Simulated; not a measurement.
Reactions of `NC=CS`.

Computed with an electronic-structure code on PBE0-D4/def2-TZVP structures; ΔE is electronic, products minus reactants. CBS: MP2 limit from def2 TZ/QZ plus the TZ coupled-cluster correction, frozen cores. This one scheme is used for every species, atoms too. Double bonds are as drawn, so ΔE can hold a change between cis and trans. No spin–orbit coupling; open shells (•) take unrestricted orbitals. Spin–orbit coupling would lower the free atoms: a little for C, S. One conformer a species, not always the lowest.

(1) Order these by ΔE at CCSD(T)/CBS, lowest first. (Best estimate.)
A. `N/C=C\S` + `O[SiH3]` → `[SiH3]O/C=C\S` + NH₃
B. `N/C=C\S` + H–F → `F/C=C\S` + NH₃
C. `N/C=C\S` → `CC(N)=S`
D. `N/C=C\S` → `N=CCS`
E. `N/C=C\S` → 2 C• + 5 H• + N• + S•
F. `N/C=C\S` → `CSC=N`

Largest T1 diagnostic: 0.016, for `CC(N)=S`.

## Answers

(1) C (-65.8 kJ/mol), F (-7.1 kJ/mol), D (+10.9 kJ/mol), A (+24.8 kJ/mol), B (+41.8 kJ/mol), E (+3336.9 kJ/mol).

Wall times of runs on species here: PBE0-D4/def2-TZVP vibrational analysis (8 runs), 1.2 s to 2 min each. They ran on 2 threads of various AMD EPYC and Arm Neoverse processors (where recorded). Some shared hosts; development build.
